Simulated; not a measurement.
Task: Isoelectronic series with 8 electrons, all held in the configuration [He] 2s2 2p4, which need not be the ground one along the series. Calculated with a radial shooting solver on a logarithmic mesh with Libxc functionals: scalar-relativistic Kohn-Sham, BLYP, spin-polarised, spherical densities, finite nucleus; open shells are filled with parallel spins first (spin-orbit coupling, left out, can overturn this in heavy ions); Fermi nuclear charge, rms radius of each element as measured or else 0.836 A^(1/3) + 0.57 fm. Total energies (hartree) and mean radii <r> (bohr):

ion,E (hartree),2p down,2p up,2s down
F+,-99.19595,1.013,0.9663,0.9755
Cl9+,-419.01832,0.3762,0.3724,0.4213
Mn17+,-967.40068,0.2332,0.2319,0.2675
As25+,-1749.77200,0.1687,0.1680,0.1950
Nb33+,-2774.22527,0.1317,0.1313,0.1525
In41+,-4051.86765,0.1077,0.1074,0.1244
La49+,-5597.4601,0.09078,0.09059,0.1043
Tb57+,-7430.3630,0.07817,0.07802,0.08904
Ta65+,-9575.8861,0.06837,0.06826,0.07704
Tl73+,-12067.7349,0.06053,0.06044,0.06722
Ac81+,-14950.8044,0.05408,0.05401,0.05897
Db97+,-22164.8721,0.04405,0.04401,0.04555

Estimate the row of Bk89+.

Result: E (hartree) -18287.3084; 2p down 0.04867; 2p up 0.04861; 2s down 0.05185.

Run times: 13 timed runs behind this took 0.08 to 0.13 s of wall time each (median 0.08 s), on one thread (processor not recorded).
